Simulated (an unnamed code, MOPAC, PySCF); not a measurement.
Molecule: C$_{3}$H$_{7}$F, charge 0, multiplicity 1. SMILES: C(CF)C
Structure (B3LYP-D3(BJ)/def2-TZVP (unnamed code) minimum search):
```xyz
11

C      1.5972     0.1985     0.1045
C      0.4634    -0.7788    -0.1922
C     -0.8764    -0.3178     0.3362
F     -1.2573     0.8787    -0.2853
H      1.3939     1.1739    -0.3382
H      1.7230     0.3383     1.1809
H      2.5435    -0.1649    -0.2985
H      0.3757    -0.9435    -1.2696
H      0.6749    -1.7544     0.2580
H     -0.8372    -0.1203     1.4111
H     -1.6624    -1.0486     0.1336
```

Unscaled harmonic wavenumbers (cm⁻¹) in rising order, each level at the stationary point that it reaches from this structure (no distance between atoms moves by over 0.3 Å); the order of modes can differ between levels, and a negative number is imaginary. B3LYP-D3(BJ)/def2-TZVP (PySCF, at the structure above): 143, 219, 318, 481, 772, 873, 925, 974, 1076, 1123, 1177, 1274, 1304, 1385, 1410, 1426, 1477, 1497, 1509, 1514, 3022, 3031, 3034, 3056, 3080, 3095, 3110.

PM3 (MOPAC): 106, 191, 336, 517, 827, 908, 944, 1030, 1054, 1121, 1130, 1143, 1172, 1313, 1365, 1393, 1407, 1409, 1426, 1513, 2967, 2973, 3018, 3044, 3080, 3086, 3182. Zero-point energy 59.5 against 60.5 kcal/mol; where all levels lie over 400 cm⁻¹, the wavenumbers are on average 0.988 times those of B3LYP-D3(BJ)/def2-TZVP.

HF/3-21G (unnamed code): 157, 254, 331, 518, 849, 909, 1017, 1070, 1145, 1229, 1288, 1393, 1438, 1523, 1559, 1579, 1647, 1668, 1682, 1700, 3202, 3219, 3238, 3251, 3264, 3286, 3294. Zero-point energy 65.3 against 60.5 kcal/mol; where all levels lie over 400 cm⁻¹, the wavenumbers are on average 1.087 times those of B3LYP-D3(BJ)/def2-TZVP.
